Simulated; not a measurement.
The numbers below are computed, except where a source is named.
The radium ion Ra59+, 29 electrons, occupied as [Ar] 3d10 4s1 (the NIST ground configuration). Code: a radial shooting solver on a logarithmic mesh with Libxc functionals. Model: non-relativistic Kohn-Sham, LDA (Slater exchange, Perdew-Wang correlation), spin-unpolarised, spherical densities, point nucleus; relativity is left out, which matters for an element this heavy.

Unscreened Slater integrals over Kohn-Sham orbitals (hartree). Empty in this configuration: 4p.

F0(4s,4s): 2.6780
F0(4s,3d): 3.3860
G2(4s,3d): 0.30693
F0(4s,3p): 3.3023
G1(4s,3p): 0.34665
F0(4s,3s): 3.2645
G0(4s,3s): 0.26039
F0(4s,4p): 2.7017
G1(4s,4p): 1.7992
F0(3d,3d): 6.2821
F2(3d,3d): 3.2486
F4(3d,3d): 2.1015
F0(3d,3p): 5.7265
F2(3d,3p): 2.7342
G1(3d,3p): 2.8340
G3(3d,3p): 1.9161
F0(3d,3s): 5.5278
G2(3d,3s): 1.9986
F0(3d,4p): 3.4567
F2(3d,4p): 1.0130
G1(3d,4p): 0.32745
G3(3d,4p): 0.33286
F0(3p,3p): 5.4006
F2(3p,3p): 2.7251
F0(3p,3s): 5.2368
G1(3p,3s): 3.3422
F0(3p,4p): 3.3669
F2(3p,4p): 1.1077
G0(3p,4p): 0.29615
G2(3p,4p): 0.35980
F0(3s,3s): 5.1045
F0(3s,4p): 3.3213
G1(3s,4p): 0.29413
F0(4p,4p): 2.7286
F2(4p,4p): 1.4150

Timing: the run behind this took 0.06 s on one thread (processor not recorded).
